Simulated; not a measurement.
Problem. Coulomb parameter of the 6d shell of the lawrencium ion Lr+ in the model configuration [Rn] 5f14 6d1 7s1, as a second difference U = [E(n + 0.5) + E(n - 0.5) - 2 E(n)] / (0.5)^2 with all orbitals relaxed. "Bare": the charge of the atom changes with n. "Screened": the 7s shell takes up the change at fixed total charge, which measures U(6d,6d) + U(7s,7s) - 2 U(6d,7s). All-electron calculation, scalar-relativistic Kohn-Sham, BLYP, spin-unpolarised, spherical densities, finite nucleus; Fermi nuclear charge, rms radius 5.95 fm (estimated from 0.836 A^(1/3) + 0.57 fm). Program: a radial shooting solver on a logarithmic mesh with Libxc functionals. Estimate both.

Solution. U(bare) = 7.324 eV, U(screened by 7s) = 0.170 eV, against the Slater integral F0(6d,6d) = 8.976 eV with frozen orbitals.

Cost: 5 timed runs behind this took 0.19 to 0.2 s of wall time each (median 0.19 s), on one thread (processor not recorded).
